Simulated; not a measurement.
Input (B3LYP-D3(BJ)/def2-TZVP):

Input:
```yaml
crystal:
  periodic: [false, false, false]
  atoms:
    - {symbol: C, position_ang: [1.83859095, -0.62919131, -0.40829911]}
    - {symbol: C, position_ang: [1.15460468, 0.72213028, -0.11614128]}
    - {symbol: C, position_ang: [-0.07779309, 0.60292759, 0.70445010]}
    - {symbol: C, position_ang: [-1.45325780, 0.61996336, 0.14874147]}
    - {symbol: C, position_ang: [-1.82872859, -0.66483174, -0.61368493]}
    - {symbol: O, position_ang: [0.02505150, 0.17911469, 2.01644497]}
    - {symbol: H, position_ang: [1.17794085, -1.27244744, -0.98250037]}
    - {symbol: H, position_ang: [2.09195541, -1.14244762, 0.51740564]}
    - {symbol: H, position_ang: [2.75335226, -0.47250788, -0.97563559]}
    - {symbol: H, position_ang: [0.89968815, 1.20243916, -1.06146669]}
    - {symbol: H, position_ang: [1.88555443, 1.36148859, 0.39820479]}
    - {symbol: H, position_ang: [-2.14932522, 0.74660559, 0.97961143]}
    - {symbol: H, position_ang: [-1.56329224, 1.46905425, -0.53251124]}
    - {symbol: H, position_ang: [-1.71168999, -1.53018672, 0.03320590]}
    - {symbol: H, position_ang: [-2.86339511, -0.61334532, -0.94482620]}
    - {symbol: H, position_ang: [-1.19273704, -0.79002246, -1.48633214]}
    - {symbol: H, position_ang: [0.95534738, 0.14406231, 2.26240383]}
basis:
  gaussian:
    orbitals: def2-TZVP
hamiltonian:
  xc: b3lyp
  dispersion: d3bj
magnetization: {spin_polarized: true, initial_magnetization: 1}
relax: {f_tol: 0.002, max_steps: 150}
```

End of the output:

```
reference -7413.47089066 eV, -272.4400302007 hartree; 25, 24 occupied and 227, 228 virtual orbitals, 1535 factors
relax step  16: F+E_penalty+E_count = -7414.05800062 eV  Δ(F+E_penalty+E_count) = -1.288e-6 eV  max|allowed force component| = 6.847e-4 eV/Å  Δτ_max = 0.0017 Å  (35 SCF iters, accepted)
integrals: 0.20 GiB planned
1535 factors; their error is unknown
0.35 GiB of the device are held for the grids
1.50 GiB of device memory are held for the factors and their scratch space
mean field: 1.78 GiB planned
mean field evaluation 128: about -7413.4706 eV, gradient 5.0e-4 eV
mean field -7413.47057283 eV, -272.4400185205 hartree, gradient 1.7e-5 eV, S^2 0.753754; 1 other end points of the search recorded, 0 dependent functions left out
the calculation of the forces begins
reference -7413.47089066 eV, -272.4400302007 hartree; 25, 24 occupied and 227, 228 virtual orbitals, 1535 factors
Total energy: -7414.05831846 eV, -272.4616177741 hartree
Atom 0 at     1.799020    -0.525297    -0.571695 Å, force    -0.000302     0.000120     0.000183 eV/Å
Atom 1 at     1.230175     0.796426    -0.014625 Å, force     0.000649    -0.000079    -0.000270 eV/Å
Atom 2 at    -0.073045     0.673566     0.699972 Å, force    -0.000015    -0.000218     0.000408 eV/Å
Atom 3 at    -1.397572     0.623900     0.023572 Å, force    -0.000685    -0.000384    -0.000425 eV/Å
Atom 4 at    -1.850554    -0.783407    -0.413995 Å, force     0.000490     0.000306     0.000127 eV/Å
Atom 5 at    -0.069431     0.008655     1.912093 Å, force    -0.000077     0.000122    -0.000252 eV/Å
Atom 6 at     1.155004    -0.931940    -1.351675 Å, force    -0.000111    -0.000109    -0.000068 eV/Å
Atom 7 at     1.881845    -1.276934     0.215358 Å, force    -0.000055    -0.000038     0.000036 eV/Å
Atom 8 at     2.792401    -0.371210    -0.998712 Å, force     0.000139     0.000136    -0.000036 eV/Å
Atom 9 at     1.115298     1.512975    -0.831295 Å, force    -0.000063     0.000026     0.000037 eV/Å
Atom 10 at     1.973861     1.232323     0.666936 Å, force    -0.000124     0.000024     0.000029 eV/Å
Atom 11 at    -2.153338     1.029863     0.704739 Å, force     0.000070     0.000078     0.000134 eV/Å
Atom 12 at    -1.367985     1.285747    -0.845308 Å, force     0.000109     0.000085    -0.000002 eV/Å
Atom 13 at    -1.858261    -1.462367     0.438981 Å, force    -0.000018    -0.000008    -0.000030 eV/Å
Atom 14 at    -2.858248    -0.750575    -0.833701 Å, force    -0.000014     0.000013     0.000032 eV/Å
Atom 15 at    -1.183960    -1.199265    -1.170789 Å, force    -0.000088    -0.000050     0.000026 eV/Å
Atom 16 at     0.806659     0.070347     2.309214 Å, force     0.000094    -0.000024     0.000071 eV/Å
Dipole moment:     0.276768     0.046830    -0.081581 e Å
```
